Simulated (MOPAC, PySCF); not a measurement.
CH₅BN₂, SMILES `B=C(N)N` (N–C–N–H torsion -64°, N–C–N–H torsion -64°), neutral singlet in the gas phase. 

Cartesian coordinates (Å):
```xyz
9

B      0.4463     1.4236     0.2186
C      0.0314     0.0997     0.0152
N      0.9045    -0.9825    -0.2670
N     -1.3179    -0.3368     0.0640
H      0.7923     2.5275     0.3881
H      0.9008    -1.6861     0.4650
H      1.8470    -0.7027    -0.4979
H     -1.6459    -0.6876    -0.8305
H     -1.9585     0.3450     0.4445
```
Charge 0, multiplicity 1.

All levels are single points at this geometry (B3LYP-D3(BJ)/def2-TZVP); Pople sets use spherical d functions. Orbital energies aren't observables, and empty levels follow the basis.

PBE/6-31G* in PySCF gives dipole (D) = 0.03.

Estimate the dipole (D) from each of these levels: B3LYP-D3(BJ)/def2-TZVP in PySCF; PBE-D3(BJ)/def2-TZVP in PySCF; B3LYP/3-21G in PySCF; B3LYP/6-311+G** in PySCF; BP86/6-31G* in PySCF; M06-2X/6-31G* in PySCF; SVWN5/6-31G* in PySCF; HF/6-31G* in PySCF; AM1 in MOPAC; PM3 in MOPAC; PM6 in MOPAC; PM7 in MOPAC.


```tsv
level	dipole (D)
B3LYP-D3(BJ)/def2-TZVP in PySCF	0.26
PBE-D3(BJ)/def2-TZVP in PySCF	0.04
B3LYP/3-21G in PySCF	0.02
B3LYP/6-311+G** in PySCF	0.40
BP86/6-31G* in PySCF	0.02
M06-2X/6-31G* in PySCF	0.53
SVWN5/6-31G* in PySCF	0.07
HF/6-31G* in PySCF	0.86
AM1 in MOPAC	3.18
PM3 in MOPAC	0.48
PM6 in MOPAC	2.28
PM7 in MOPAC	1.44
```
